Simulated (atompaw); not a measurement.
Before and after: PAW (atompaw) potential for actinium (Ac)

| Property | Result |
| --- | --- |
| Element | actinium |
| Generator | atompaw 4.2.0.5 |
| Type | PAW |
| Functional | PBEsol |
| Relativity | scalar-relativistic |
| Frozen core | [Xe] 4f14 5d10 |
| Valence charge | 11 |
| Reference configuration | 6s2 6p6 6d1 7s2 7p0 |
| Partial waves | 6s (bound): rc 2.05 bohr; 7s (bound): rc 3.00 bohr; 6p (bound): rc 3.00 bohr; 7p (bound, empty): rc 3.00 bohr; 6d (bound): rc 3.00 bohr; 6d channel at 1.3 Ry: rc 3.00 bohr; 5f channel at -0.1 Ry: rc 3.00 bohr |
| Local potential | ultrasoft scheme with l = 4 at 0 Ry, radius 2.00 bohr |
| Core correction | smooth core density matched at 1.90 bohr |
| Augmentation charge | sinc compensation charge, radius 2.60 bohr; PAW radius 3.00 bohr; waves and projectors: custom polynom2 7 10 vanderbiltortho |

Change: augmentation sinc compensation charge, radius 2.60 bohr; PAW radius 3.00 bohr; waves and projectors: custom polynom vanderbiltortho.

Cutoffs: the cutoffs (Ry, on a coarse ladder) from which the occupation-weighted sum of valence levels, in a spherical-Bessel basis at the reference potential, stays within 10 and 1 mRy of its value at 400 Ry; they do not see the model core or the augmentation charge, which bear on the density cutoff.

Q: What does the change do?

A: The potential gets softer (18 Ry and 40 Ry → 12 Ry and 18 Ry); the bound ghost in s disappears.

| quantity | base | changed |
| --- | --- | --- |
| cutoff, loose | 18 Ry | 12 Ry |
| cutoff, tight | 40 Ry | 18 Ry |
| loose cutoff by channel (10 mRy a level) | s 8 Ry, p 10 Ry, d 8 Ry | s 6 Ry, p 6 Ry, d 6 Ry |
| bound ghosts | s | none |
| s: phases at 3.01 bohr within 0.05 rad from the reference energy up to (Ry; the scan ends near 5) | -0.2 | 0.2 |
| p: phases at 3.01 bohr within 0.05 rad from the reference energy up to (Ry; the scan ends near 5) | 0.9 | 1.6 |
| d: phases at 3.01 bohr within 0.05 rad from the reference energy up to (Ry; the scan ends near 5) | 3.1 | 3.5 |
| f: phases at 3.01 bohr within 0.05 rad from the reference energy up to (Ry; the scan ends near 5) | -0.0 | -0.0 |
| lowest overlap eigenvalue by channel | s 0.35, p 0.80, d 0.88, f 1.00 | s 0.66, p 0.86, d 0.96, f 1.00 |

 A true bound ghost makes a file unfit for plane-wave use even where its test errors are small: the radial tests pick states by their node count and pass the ghost by. The cutoffs see the waves, projectors and local potential, not the compensation charge or the core.

Of two timed runs behind this, the shorter took 32 s of wall time and the longer 33 s, on one thread (processor not recorded).
